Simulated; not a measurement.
cyclo-(Cl2SnNMe)2 (C₂H₆Cl₄N₂Sn₂), relaxed as a singlet with RKS r2SCAN-D4/def2-SVP, starting from the GFN2-xTB geometry. Force threshold 0.03 eV/Å.

In the def2 sets Sn takes a core potential; there is no spin–orbit coupling.

Start:

| atom | x (Å) | y (Å) | z (Å) |
| --- | --- | --- | --- |
| Sn1 | 1.2710 | 0.9333 | 0.0617 |
| Cl2 | 3.1048 | -0.2966 | 0.8502 |
| Cl3 | 1.8115 | 3.1057 | -0.3948 |
| N4 | -0.5406 | 0.8798 | 1.2246 |
| C5 | -0.5422 | 0.4621 | 2.5906 |
| Sn6 | -1.5236 | -0.2722 | -0.3065 |
| Cl7 | -3.3360 | 0.8848 | -1.0782 |
| Cl8 | -2.0343 | -2.5084 | 0.1794 |
| N9 | 0.1629 | 0.1086 | -1.5904 |
| C10 | 0.7147 | -0.9130 | -2.4229 |
| H11 | -0.1378 | -0.5409 | 2.7629 |
| H12 | 0.0487 | 1.1774 | 3.1683 |
| H13 | -1.5722 | 0.4876 | 2.9553 |
| H14 | -0.0423 | -1.2044 | -3.1555 |
| H15 | 1.5715 | -0.4937 | -2.9564 |
| H16 | 1.0440 | -1.8102 | -1.8883 |

Estimate the energy that the relaxation releases and the steps that it takes.

0.47 eV, in 9 steps; 28 s on 2 threads of AMD EPYC 7R13 on a shared host and a share (18 GiB) of an NVIDIA H100 80GB HBM3. The force fell under the threshold at step 7, but the optimiser went on. No frequencies were taken in this run, so the end may be a saddle point.

Does the start keep its bonding and symmetry?

By distances, no bond broke or formed. The bond that changes most is N4–Sn6, from 2.15 to 2.04 Å (atoms count from 1). Point group C2v at the start, C2v at the end, both within 0.05 Å; within 0.015 Å the end is Cs.

Predict the relaxed structure.


```xyz
16

Sn    1.354    0.649    0.161
Cl    3.208   -0.561    0.954
Cl    2.170    2.809   -0.225
N    -0.390    0.531    1.220
C    -0.651    0.704    2.635
Sn   -1.397   -0.537   -0.202
Cl   -3.400    0.407   -0.960
Cl   -1.931   -2.777    0.275
N     0.253   -0.172   -1.353
C     0.664   -0.739   -2.622
H    -0.359   -0.164    3.255
H    -0.116    1.589    3.020
H    -1.725    0.895    2.808
H    -0.191   -0.788   -3.317
H     1.417   -0.093   -3.106
H     1.093   -1.755   -2.542
```
Bond lengths (bridged metal pairs left out): 4 × Cl–Sn 2.34 to 2.35 Å; 4 × N–Sn 2.04 Å; 2 × C–N 1.45 Å; 6 × C–H 1.10 to 1.11 Å.
